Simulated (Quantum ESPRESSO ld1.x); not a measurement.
All-electron atom: Np37+ in [Kr] 4d10 4f10.

All-electron calculation, Dirac Kohn-Sham, LDA (Slater exchange, Perdew-Zunger correlation), spin-unpolarised, spherical densities, point nucleus; open shells are shared between the two j in proportion to 2j + 1. Program: ld1.x of Quantum ESPRESSO 7.5.

Energy parts (Ry):
part                      energy
total                  -56265.02
kinetic                 69728.10
electron-nucleus      -140344.95
Hartree                 15192.86
exchange-correlation     -841.03

Orbitals (lengths in bohr, moments of r in powers of bohr; r(90%) holds 90 % of the orbital's charge):
\begin{tabular}{lrrr}
orbital & occ. & eigenvalue (Ry) & r(90%) \\ \hline
1s1/2 & 2 & -8833.65 & 0.0249 \\
2s1/2 & 2 & -1735.27 & 0.0880 \\
2p1/2 & 2 & -1677.51 & 0.0762 \\
2p3/2 & 4 & -1380.47 & 0.0899 \\
3s1/2 & 2 & -510.018 & 0.213 \\
3p1/2 & 2 & -483.891 & 0.205 \\
3p3/2 & 4 & -414.832 & 0.231 \\
3d3/2 & 4 & -373.833 & 0.206 \\
3d5/2 & 6 & -359.868 & 0.213 \\
4s1/2 & 2 & -195.855 & 0.439 \\
4p1/2 & 2 & -184.042 & 0.440 \\
4p3/2 & 4 & -164.655 & 0.484 \\
4d3/2 & 4 & -145.994 & 0.484 \\
4d5/2 & 6 & -142.291 & 0.496 \\
4f5/2 & 4.28571 & -118.233 & 0.478 \\
4f7/2 & 5.71429 & -117.184 & 0.484 \\
\end{tabular}

The highest occupied level is 4f7/2 at -1594.4 eV. The density falls to 0.001 e/bohr^3 at r = 1.03 bohr. For comparison, the ionisation energy in NIST's Atomic Spectra Database is 1590 eV (theoretical). In exact Kohn-Sham theory the highest level is minus the ionisation energy; the functional's error, spin-orbit coupling or QED terms that a run lacks, the filling of open shells and the uncertainty of a tabulated value can all part the two.

Beside tabulated values, note that spin-unpolarised runs miss the spin-polarisation part of the exchange energy of open shells.

The calculation behind this took 1.2 s on one thread (processor not recorded).
